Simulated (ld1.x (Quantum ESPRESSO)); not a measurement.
## terbium (Tb): ultrasoft pseudisation with PBE, scalar-relativistic reference atom.

```
Element                 : terbium (Tb)
Generator               : ld1.x (Quantum ESPRESSO) 7.5
Type                    : ultrasoft
Functional              : PBE
Relativity              : scalar-relativistic
Frozen core             : [Xe] 4f8
Valence charge          : 3
Reference configuration : 5d1 6s1.5 6p0.5
Partial waves           : 6s (bound): rcut 3.00, rcutus 3.75 bohr; 6s channel at 3.15 Ry: rcut 3.00, rcutus 3.75 bohr; 6p (bound): rcut 2.85, rcutus 3.45 bohr; 6p channel at 0.95 Ry: rcut 2.85, rcutus 3.45 bohr; 5d (bound): rcut 2.80, rcutus 3.50 bohr; 5d channel at 1.2 Ry: rcut 2.80, rcutus 3.50 bohr; 5f channel at 0.2 Ry: rc 3.65 bohr
Local potential         : the f channel
Core correction         : Bessel-smoothed model core inside 3.35 bohr
Augmentation charge     : PSQ, radius 2.90 bohr
```

All-electron outer shells of the reference configuration (PBE, scalar-relativistic, ld1.x):

```json
{"shell": "5p", "level (eV)": "-28.56", "outermost node (bohr)": "0.69", "outermost maximum (bohr)": "1.33"}
{"shell": "4f", "level (eV)": "-9.64", "outermost node (bohr)": "–", "outermost maximum (bohr)": "0.55"}
{"shell": "6s", "level (eV)": "-4.59", "outermost node (bohr)": "1.57", "outermost maximum (bohr)": "3.32"}
{"shell": "5d", "level (eV)": "-2.96", "outermost node (bohr)": "0.77", "outermost maximum (bohr)": "1.92"}
{"shell": "6p", "level (eV)": "-1.64", "outermost node (bohr)": "1.89", "outermost maximum (bohr)": "4.48"}
```

Does this generation succeed?

No. ld1.x (Quantum ESPRESSO) 7.5 stopped with "chargeps: negative rho": the pseudo-density turned negative during the self-consistent test, most likely because a state had been found with a wrong node count and its wave set to zero before. Before that it printed "Warning: n=1, l=0 expected 0 nodes, found 1".

Cost: the run behind this lasted 0.66 s of wall time on one thread (processor not recorded).
